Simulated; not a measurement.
Cd, singlet (core potentials on Cd).

Input for the program:
Input:
```yaml
crystal:
  periodic: [false, false, false]
  atoms:
    - {symbol: Cd, position_ang: [0.00000000, 0.00000000, 0.00000000]}
basis:
  gaussian:
    orbitals: def2-SVPD
hamiltonian:
  xc: blyp
accuracy: high
```

### Question
What is the computed number of basis functions (BLYP/def2-SVPD)?

### Answer
34

### Question
What is the computed total energy (BLYP/def2-SVPD)?

### Answer
-167.710491 Ha
